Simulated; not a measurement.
The numbers below are computed, except where a source is named.
The protactinium ion Pa30+, 61 electrons, occupied as [Kr] 4d10 4f14 5s1. Level of theory: scalar-relativistic Kohn-Sham, exchange-only LDA, spin-polarised, spherical densities, point nucleus; open shells are filled with parallel spins first (spin-orbit coupling, left out, can overturn this in heavy ions) (a radial shooting solver on a logarithmic mesh with Libxc functionals). Some entries of the table are withheld. Estimate them.

| orbital | occ. | eigenvalue (hartree) | <1/r> (bohr^-1) | <r^2> (bohr^2) |
|---|---|---|---|---|
| 1s up | 1 | -4183.703 | 120.6 | 0.0002697 |
| 1s down | 1 | -4183.685 | 120.6 | 0.0002697 |
| 2s up | 1 | -804.5973 | 28.40 | 0.004034 |
| 2s down | 1 | -804.5867 | 28.40 | 0.004035 |
| 2p up | 3 | -676.0739 | 23.82 | 0.003589 |
| 2p down | 3 | -676.0640 | 23.82 | 0.003589 |
| 3s up | 1 | -225.0812 | 10.49 | 0.02580 |
| 3s down | 1 | -225.0709 | 10.49 | 0.02580 |
| 3p up | 3 | -189.2906 | 9.196 | 0.02754 |
| 3p down | 3 | -189.2803 | 9.196 | 0.02754 |
| 3d up | 5 | -157.8865 | 8.549 | 0.02287 |
| 3d down | 5 | -157.8765 | 8.549 | 0.02287 |
| 4s up | 1 | -78.80909 | 4.609 | 0.1178 |
| 4s down | 1 | -78.79000 | 4.610 | 0.1177 |
| 4p up | 3 | (1) | 4.077 | 0.1360 |
| 4p down | 3 | (2) | 4.079 | 0.1359 |
| 4d up | 5 | (3) | 3.706 | 0.1460 |
| 4d down | 5 | (4) | 3.709 | 0.1457 |
| 4f up | 7 | -42.26291 | (5) | 0.1395 |
| 4f down | 7 | -42.23294 | (6) | 0.1390 |
| 5s up | 1 | -37.72539 | 2.292 | 0.4303 |
| 5s down | 0 | -37.58024 | 2.297 | 0.4291 |

Answer. 
(1) 4p up eigenvalue (hartree): -66.97976
(2) 4p down eigenvalue (hartree): -66.95619
(3) 4d up eigenvalue (hartree): -54.98188
(4) 4d down eigenvalue (hartree): -54.95346
(5) 4f up <1/r> (bohr^-1): 3.394
(6) 4f down <1/r> (bohr^-1): 3.398

Run time: the run behind this needed 0.25 s (wall time) on one thread (processor not recorded).
